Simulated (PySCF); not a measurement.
## A survey of ³³S NMR shifts

Computational details: shielding tensors at PBE0/pcSseg-1 (GIAO), GFN2-xTB structure, in PySCF 2.14 (single conformer, in vacuum, non-relativistic, one averaged value for each set of equivalent atoms).

Shieldings were converted by a linear fit to measured shifts: ³³S (scatter 33.3 ppm rms vs sulfate, solution or neat liquid). Occasional misses reach two or three times the rms, and more in compound classes unlike the fitted ones.

(1) Give the ³³S shifts of `[SiH3]C1=CC[P@@H](=S)C1`, `CC(=O)[SiH2]S`, `CP1(=S)CCCCCC1`, `C/C=C\P(=S)(CC)CC`, `C/C=C\[P@](C)(=S)CCC`.

(2) Match the shifts 11, -329, -501, -546, -724 ppm to `CC(C)[C@@H]1C[P@H](=S)[C@@H]1C`, `CC[C@@H]1[C@H](C(C)C)[P@@H]1=S`, `CC[C@@H]1CC[P@@](C)(=S)C1`, `COCC(F)(F)S(=O)(=O)Cl`, `CC(=O)[C@@H](S)CC[SiH2]O`.

## Answers

(1) 
```json
{"compound": "[SiH3]C1=CC[P@@H](=S)C1", "environment": "sulfur bonded to P", "δ (ppm)": "-563"}
{"compound": "CC(=O)[SiH2]S", "environment": "sulfur bonded to Si, H", "δ (ppm)": "-580"}
{"compound": "CP1(=S)CCCCCC1", "environment": "sulfur bonded to P", "δ (ppm)": "-537"}
{"compound": "C/C=C\\P(=S)(CC)CC", "environment": "sulfur bonded to P", "δ (ppm)": "-565"}
{"compound": "C/C=C\\[P@](C)(=S)CCC", "environment": "sulfur bonded to P", "δ (ppm)": "-527"}
```

(2) 11: COCC(F)(F)S(=O)(=O)Cl (sulfonyl sulfur); -329: CC(=O)[C@@H](S)CC[SiH2]O (thiol sulfur); -501: CC[C@@H]1CC[P@@](C)(=S)C1 (sulfur bonded to P); -546: CC(C)[C@@H]1C[P@H](=S)[C@@H]1C (sulfur bonded to P); -724: CC[C@@H]1[C@H](C(C)C)[P@@H]1=S (sulfur bonded to P).

Time and hardware: 10 timed runs behind this (PBE0/pcSseg-1 NMR shielding; inputs of 11 to 24 atoms) needed 20 s to 2.4 min of wall time each (median 61 s), on one thread of various AMD EPYC, Arm Neoverse and Intel Xeon processors (where recorded). Some hosts were shared, so the times are rough.
